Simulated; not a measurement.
The numbers below are computed, except where a source is named.
Md I, 101 electrons, occupied as [Rn] 5f13 7s2 (the NIST ground configuration). Level of theory: Dirac Kohn-Sham, BLYP, spin-unpolarised, spherical densities, finite nucleus; open shells fill j = l - 1/2 first; Fermi nuclear charge, rms radius 5.89 fm (estimated from 0.836 A^(1/3) + 0.57 fm) (a radial shooting solver on a logarithmic mesh with Libxc functionals). Some entries of the table are withheld. Estimate them.

| orbital | occ. | eigenvalue (eV) | r(max) (bohr) |
|---|---|---|---|
| 1s1/2 | 2 | -145774.5 | 0.006778 |
| 2s1/2 | 2 | -28242.06 | 0.04183 |
| 2p1/2 | 2 | -27370.10 | 0.02891 |
| 2p3/2 | 4 | -21210.44 | 0.03909 |
| 3s1/2 | 2 | -7331.597 | 0.1188 |
| 3p1/2 | 2 | -6921.677 | 0.1092 |
| 3p3/2 | 4 | -5468.177 | 0.1292 |
| 3d3/2 | 4 | -4822.460 | 0.09854 |
| 3d5/2 | 6 | -4545.377 | 0.1037 |
| 4s1/2 | 2 | -1962.122 | 0.2633 |
| 4p1/2 | 2 | -1769.822 | 0.2583 |
| 4p3/2 | 4 | -1373.491 | 0.2959 |
| 4d3/2 | 4 | -1069.941 | 0.2824 |
| 4d5/2 | 6 | -999.9944 | 0.2927 |
| 4f5/2 | 6 | (1) | 0.2437 |
| 4f7/2 | 8 | (2) | 0.2481 |
| 5s1/2 | 2 | -450.8514 | 0.5344 |
| 5p1/2 | 2 | -370.6555 | 0.5444 |
| 5p3/2 | 4 | -267.0237 | 0.6191 |
| 5d3/2 | 4 | (3) | 0.6537 |
| 5d5/2 | 6 | (4) | 0.6770 |
| 6s1/2 | 2 | (5) | 1.121 |
| 6p1/2 | 2 | -37.2255 | 1.213 |
| 6p3/2 | 4 | -21.7426 | 1.440 |
| 5f5/2 | 6 | -6.1810 | 0.7971 |
| 5f7/2 | 7 | -4.0453 | 0.8148 |
| 7s1/2 | 2 | -4.0221 | 3.136 |

Answer. 
(1) 4f5/2 eigenvalue (eV): -599.9100
(2) 4f7/2 eigenvalue (eV): -580.3635
(3) 5d3/2 eigenvalue (eV): -149.6617
(4) 5d5/2 eigenvalue (eV): -134.3996
(5) 6s1/2 eigenvalue (eV): -61.0790

Timing: the run behind this took 3.6 s of wall time on one thread (processor not recorded).
